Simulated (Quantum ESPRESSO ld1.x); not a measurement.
Results of a calculation; reference values are marked as such.
All-electron atom: Cf III in [Rn] 5f10 (the NIST ground configuration). Code: ld1.x of Quantum ESPRESSO 7.5. Model: Dirac Kohn-Sham, LDA (Slater exchange, VWN5 correlation), spin-unpolarised, spherical densities, point nucleus; open shells fill j = l - 1/2 first.

X-ray form factor f0, the Fourier transform of the density (f0(0) = 96):

| sin(theta)/lambda (1/angstrom) | f0 (electrons) |
|---|---|
| 0.05 | 95.020 |
| 0.1 | 92.278 |
| 0.15 | 88.268 |
| 0.2 | 83.584 |
| 0.25 | 78.733 |
| 0.3 | 74.054 |
| 0.4 | 65.793 |
| 0.5 | 59.059 |
| 0.6 | 53.518 |
| 0.8 | 44.852 |
| 1 | 38.354 |
| 1.25 | 32.110 |
| 1.5 | 27.088 |
| 2 | 19.682 |

Run time: the calculation behind this needed 0.83 s of wall time on one thread (processor not recorded).
